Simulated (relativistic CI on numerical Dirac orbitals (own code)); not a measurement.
Calculated levels, Ts XXVII

Method of calculation: Dirac-Coulomb-Breit CI, orbitals from a KLI potential per configuration, QED by a radiative potential, unscaled Slater integrals (own radial code, finite nucleus).

Configurations in the expansion (outside the closed core [Xe] 4f14 5d10 6p6): 5f⁵6s², 5f⁷, 5f⁶6s, 5f⁶7s, 5f⁴6s²7s, 5f⁵6s7s, 5f³6s²7s². Levels of other configurations are missing.

The lowest level is 5f⁵6s² ⁴G°5/2, with 35 % of that term; Hund's rules for 5f⁵6s² give ⁶H° with J = 5/2, of which the calculation keeps J, while another term leads.

```tsv
No.	Configuration	Term	J	E (cm⁻¹)	%	Next component (%)	Lifetime (s)	jj configuration (%)
1	5f⁵6s²	⁴G°	5/2	0.0	35	20 ²F°		5f5/2^5 (95)
2	5f⁵6s²	⁶H°	7/2	69541.0	42	37 ⁴G°	7.40e-05	5f5/2^4 5f7/2 (95)
3	5f⁵6s²	⁶H°	5/2	75493.9	32	15 ⁴D°	8.64e-05	5f5/2^4 5f7/2 (93)
4	5f⁵6s²	⁴F°	3/2	79122.7	37	32 ⁶F°	1.43e-04	5f5/2^4 5f7/2 (97)
5	5f⁵6s²	⁶F°	1/2	87185.7	39	35 ⁴D°	3.10e-02	5f5/2^4 5f7/2 (92)
6	5f⁵6s²	²L°	15/2	93829.9	28	22 ²K°		5f5/2^4 5f7/2 (98)
7	5f⁵6s²	⁶H°	9/2	94589.4	26	20 ²H°	2.26e-03	5f5/2^4 5f7/2 (88)
8	5f⁵6s²	⁴I°	11/2	101362.7	21	18 ⁴K°	1.64e-01	5f5/2^4 5f7/2 (92)
9	5f⁵6s²	²K°	13/2	104866.6	21	21 ⁴L°	7.45e-02	5f5/2^4 5f7/2 (91)
10	5f⁵6s²	⁶F°	7/2	108803.8	20	16 ⁴F°	6.02e-04	5f5/2^4 5f7/2 (80)
11	5f⁵6s²	²G°	9/2	120546.9	17	17 ⁴G°	2.02e-03	5f5/2^4 5f7/2 (82)
12	5f⁵6s²	⁴P°	5/2	128547.4	19	17 ²D°	3.64e-04	5f5/2^4 5f7/2 (84)
13	5f⁵6s²	⁴G°	11/2	134224.1	25	23 ²H°	4.32e-03	5f5/2^4 5f7/2 (82)
14	5f⁵6s²	⁴P°	3/2	139256.1	27	19 ²P°	2.03e-03	5f5/2^4 5f7/2 (92)
15	5f⁶6s	⁶D	1/2	149437.3	35	33 ⁴P		5f5/2^6 6s (91)
16	5f⁵6s²	⁶H°	9/2	156400.3	33	20 ⁴I°	3.77e-05	5f5/2^3 5f7/2^2 (89)
17	5f⁵6s²	⁶F°	5/2	159308.5	33	24 ²F°	3.35e-05	5f5/2^3 5f7/2^2 (93)
18	5f⁵6s²	⁴F°	3/2	164854.2	48	33 ⁶F°	5.17e-05	5f5/2^3 5f7/2^2 (95)
19	5f⁵6s²	⁴M°	15/2	165557.8	35	31 ⁴I°	8.38e-05	5f5/2^3 5f7/2^2 (97)
20	5f⁵6s²	⁶H°	11/2	165978.7	41	27 ⁴K°	7.48e-05	5f5/2^3 5f7/2^2 (86)
21	5f⁵6s²	²G°	7/2	167568.9	23	21 ⁶F°	4.76e-05	5f5/2^3 5f7/2^2 (83)
22	5f⁵6s²	²P°	1/2	167677.3	52	41 ⁶F°	5.13e-05	5f5/2^3 5f7/2^2 (91)
23	5f⁵6s²	⁴L°	13/2	169898.9	32	32 ⁶H°	9.28e-05	5f5/2^3 5f7/2^2 (90)
24	5f⁵6s²	⁴M°	17/2	174283.2	53	19 ⁴L°	1.07e-04	5f5/2^3 5f7/2^2 (99)
25	5f⁵6s²	⁴G°	7/2	178101.8	21	15 ⁴F°	1.38e-04	5f5/2^3 5f7/2^2 (59)
26	5f⁵6s²	²D°	5/2	179407.4	17	15 ⁴F°	5.68e-05	5f5/2^3 5f7/2^2 (82)
27	5f⁵6s²	⁴G°	7/2	181111.7	21	20 ²F°	1.93e-04	5f5/2^3 5f7/2^2 (53)
28	5f⁵6s²	⁶F°	9/2	182594.2	30	23 ⁴I°	9.47e-05	5f5/2^3 5f7/2^2 (81)
29	5f⁵6s²	⁴L°	15/2	186982.7	49	22 ⁴K°	1.59e-04	5f5/2^3 5f7/2^2 (96)
30	5f⁵6s²	⁴H°	9/2	187049.9	33	24 ⁴G°	1.39e-04	5f5/2^3 5f7/2^2 (92)
```

Energies count from the lowest computed level; ° marks odd parity; lifetimes are radiative, by E1, M1, E2, M2 decay to levels of this space only; some are left blank where a channel outside the calculation adds to the decay or the decay crosses a small, uncertain gap. Filled j subshells are mostly left out of the jj labels.

The mean weight of the leading LS term, summed over parents, in these 30 levels is 31 %, and that of the leading jj configuration (from the same eigenvectors) 88 %, so jj coupling describes them better and the LS labels are nominal.

At this charge transitions that keep the count of f electrons are usually good to a few per cent. Terms inside the open d or f shell come out 10 to 20 % too wide with unscaled integrals. Levels that differ in their count of f electrons can be misplaced by several ten thousand cm⁻¹, since the correlation energy of f electrons is missing or only estimated; rates across such gaps can be off by orders of magnitude.

LS names give the leading component of a level, which can be under half, so a name can repeat, a term be missing and a line seem to break the LS rules.

Cost: the calculation behind this took 2.7 s of wall time on one thread (processor not recorded).
